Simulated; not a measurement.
[Ni(NCMe)(NH3)5]2+ (C₂H₁₈N₆Ni²⁺) was relaxed with PBE-D4 (def2-SVP) in these states: charge +2 singlet, charge +2 triplet. The geometries follow in no particular order.

A:

| atom | x (Å) | y (Å) | z (Å) |
| --- | --- | --- | --- |
| Ni1 | -0.495 | 0.478 | -0.065 |
| N2 | 2.134 | -2.423 | 0.111 |
| C3 | 2.968 | -3.239 | 0.219 |
| C4 | 3.998 | -4.247 | 0.355 |
| H5 | 4.117 | -4.526 | 1.423 |
| H6 | 4.965 | -3.851 | -0.019 |
| H7 | 3.729 | -5.152 | -0.225 |
| N8 | -3.131 | 3.583 | -0.154 |
| H9 | -3.936 | 3.503 | 0.489 |
| H10 | -3.573 | 3.634 | -1.086 |
| H11 | -2.777 | 4.538 | 0.018 |
| N12 | -0.439 | -1.218 | 0.867 |
| H13 | -0.551 | -1.149 | 1.892 |
| H14 | 0.466 | -1.727 | 0.715 |
| H15 | -1.180 | -1.867 | 0.549 |
| N16 | -0.564 | 2.177 | -0.991 |
| H17 | -0.536 | 2.102 | -2.021 |
| H18 | 0.223 | 2.799 | -0.735 |
| H19 | -1.443 | 2.708 | -0.759 |
| N20 | 0.897 | -0.144 | -1.259 |
| H21 | 1.449 | -0.937 | -0.849 |
| H22 | 1.592 | 0.575 | -1.518 |
| H23 | 0.517 | -0.501 | -2.153 |
| N24 | -1.892 | 1.111 | 1.118 |
| H25 | -1.525 | 1.399 | 2.042 |
| H26 | -2.632 | 0.417 | 1.315 |
| H27 | -2.381 | 1.957 | 0.723 |

B:

```xyz
27

Ni   -0.0110    0.2281   -0.5598
N     0.0391   -0.5847    1.3324
C     0.0591   -1.0206    2.4196
C     0.0833   -1.5582    3.7643
H    -0.6004   -0.9810    4.4205
H     1.1096   -1.5016    4.1821
H    -0.2400   -2.6196    3.7594
N    -0.0644    1.1113   -2.5174
H    -1.0144    1.2592   -2.8936
H     0.4150    0.5608   -3.2475
H     0.3791    2.0422   -2.5711
N    -1.9552   -0.6591   -0.8731
H    -2.7293   -0.0049   -1.0700
H    -2.2576   -1.1738   -0.0309
H    -2.0112   -1.3539   -1.6346
N     1.9474    1.0750   -0.2277
H     2.6182    0.9934   -1.0083
H     2.4144    0.6146    0.5696
H     1.9605    2.0789    0.0127
N     0.9020   -1.5766   -1.3219
H     0.7630   -2.3508   -0.6533
H     1.9254   -1.5329   -1.4496
H     0.5488   -1.9412   -2.2210
N    -0.9352    1.9778    0.3066
H    -0.4201    2.3083    1.1377
H    -1.8862    1.7939    0.6633
H    -1.0396    2.8152   -0.2885
```

**Question.** Judge from the bond lengths which geometry belongs to which state (an estimate).

**Answer.** A is the charge +2 singlet (Ni1–N8 4.074 Å, Ni1–N2 3.919 Å, Ni1–N20 1.936 Å); B is the charge +2 triplet (Ni1–N8 2.148 Å, Ni1–N2 2.060 Å, Ni1–N20 2.161 Å).

The restricted singlet is unstable towards broken spin symmetry in Hartree–Fock (as tested in another run); at PBE-D4/def2-SVP this wasn't settled. At PBE0-D4/def2-TZVP a triplet lies 0.74 eV below the charge +2 singlet. The charge +2 singlet has come apart into loosely held pieces.

Run times: of two timed runs behind this (PBE-D4/def2-SVP relaxation; inputs of 27 atoms), the shorter took 32 s of wall time and the longer 2.6 min, on 4 threads of Arm Neoverse V1. Launch command: `dft run in.yaml --threads 4 --pin off --events-out ev --progress --plain --max-ram 9574MiB`. The hosts were shared with other jobs. The program was a development build.
